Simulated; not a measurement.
Values are calculated unless marked as measured or tabulated.
Species: neutral astatine. Configuration: [Xe] 4f14 5d9 6s2 6p5 5f1 (not the ground configuration). Code: a radial shooting solver on a logarithmic mesh with Libxc functionals. Model: scalar-relativistic Kohn-Sham, SCAN, spin-polarised, spherical densities, finite nucleus; open shells are filled with parallel spins first (spin-orbit coupling, left out, can overturn this in heavy ions); meta-GGA in the generalised Kohn-Sham scheme; Fermi nuclear charge, rms radius 5.5391 fm.

Local quantities along the radius. ELF = 1/(1 + alpha^2) is the electron localisation function; alpha = (tau - tau_W)/tau_unif compares the Pauli kinetic energy density with that of the uniform gas (summed over spins); 4 pi r^2 rho is in e/bohr; -r V(r) is the screened charge that the Kohn-Sham potential of spin up presents (atomic units); r v_xc is r times the local exchange-correlation potential of spin up (hartree bohr, multiplicative part alone). tau is taken from the large components.

r (bohr)    ELF    alpha  4 pi r^2 rho  -r V(r)   r v_xc
0.002112  0.999  0.03166         39.42    83.86  -0.2526
0.002538  0.999  0.03629         48.88    83.61  -0.2833
0.003027  0.998  0.04233         59.22    83.34  -0.3159
0.003638  0.997  0.05118         71.13    83.00  -0.3532
0.004373  0.996  0.06400         83.66    82.59  -0.3936
0.005215  0.993  0.08220         95.46    82.13  -0.4349
0.006268  0.988   0.1115         106.5    81.57  -0.4807
0.007535  0.975   0.1588         114.9    80.92  -0.5302
0.008985  0.948   0.2334         119.4    80.19  -0.5855
0.0108    0.882   0.3651         119.6    79.34  -0.6661
0.01298   0.745   0.5858         115.8    78.36  -0.7536
0.0156    0.543   0.9167         110.1    76.55  -0.1768
0.01861   0.386    1.261         106.3    75.81  -0.7976
0.02237   0.334    1.411         108.2    74.08  -0.6824
0.02688   0.406    1.210         118.8    72.07  -0.5393
0.03206   0.556   0.8938         135.8    70.51  -0.9980
0.03853   0.696   0.6604         154.0    68.18   -1.028
0.04632   0.743   0.5877         163.0    65.64   -1.113
0.05523   0.683   0.6812         157.4    62.94   -1.158
0.06639   0.503   0.9931         140.9    59.56  -0.9041
0.0798    0.357    1.342         128.5    56.35   -1.102
0.09592   0.404    1.214         132.7    52.50  -0.9686
0.1144    0.589   0.8354         147.8    49.28   -1.551
0.1375    0.709   0.6401         153.5    45.15   -1.565
0.1653    0.643   0.7447         133.3    40.77   -1.404
0.1971    0.397    1.232         103.0    36.97   -1.673
0.2369    0.300    1.527         88.95    32.29   -1.347
0.2847    0.516   0.9690         98.62    27.85   -1.332
0.3395    0.701   0.6535         105.9    24.28   -1.867
0.4081    0.691   0.6693         90.00    20.42   -1.855
0.4906    0.495    1.010         60.26    16.63   -1.353
0.5897    0.324    1.445         39.11    13.86   -1.430
0.7031    0.418    1.180         31.31    11.02   -1.030
0.8452    0.631   0.7651         27.16    9.385   -1.644
1.016     0.625   0.7744         20.54    7.299   -1.417
1.211     0.450    1.107         13.59    5.744   -1.271
1.456     0.354    1.352         8.779    4.575   -1.263
1.75      0.430    1.150         6.261    3.335  -0.9377
2.087     0.627   0.7718         4.703    2.883   -1.149
2.509     0.735   0.5998         3.119    2.417   -1.159
3.016     0.678   0.6890         1.668    2.101   -1.126
3.625     0.459    1.085        0.6843    1.557  -0.7316
4.322     0.178    2.152        0.2190   0.5205   0.2231
5.195     0.010    9.895       0.04837   0.9699  -0.2909
6.245     0.000    92.12       0.01093   0.8107  -0.1983
7.447     0.000    49.35       0.01028   0.9809  -0.4418
8.951     0.002    23.15       0.01931   0.7846  -0.3342
10.76     0.006    13.34       0.03620   0.7619  -0.4114
12.83     0.013    8.645       0.05821   0.8217  -0.5720
15.42     0.023    6.573       0.07303   0.7588  -0.6081
18.54     0.027    6.047       0.06886   0.7093  -0.6365
22.28     0.020    6.977       0.04622   0.6973  -0.6721
26.57     0.008    11.29       0.01883   0.5479  -0.5418
31.94     0.001    28.92      0.003820   0.3241  -0.3233
38.39     0.000    115.6     0.0003980   0.1403  -0.1402

On this mesh the ELF has minima near r = 0.022, 0.080, 0.24, 0.59, 1.5 bohr, which separate the shells, and maxima near 0.046 (0.74), 0.14 (0.71), 0.34 (0.70), 0.85 (0.63), 2.5 (0.74).

Self-consistent cycle (total energy in hartree, residual of the potential): 1: -22857.13151, 8e+00; 2: -22860.37383, 4e+00; 3: -22861.47828, 1e+00; 4: -22861.75311, 6e-02; 5: -22861.76777, 3e-02; 6: -22861.77571, 9e-03; 7: -22861.77603, 6e-03; 8: -22861.77598, 4e-03; 9: -22861.77598, 3e-03; 10: -22861.77604, 1e-03; 11: -22861.77607, 8e-04; 12: -22861.77606, 5e-04; 13: -22861.77604, 3e-04; 14: -22861.77604, 2e-04; 15: -22861.77605, 1e-04; 16: -22861.77605, 8e-05; 17: -22861.77605, 4e-05; 18: -22861.77604, 2e-05; 19: -22861.77604, 1e-05; 20: -22861.77604, 9e-06; 21: -22861.77604, 5e-06.

Run time: the calculation behind this needed 0.56 s of wall time on one thread (processor not recorded).
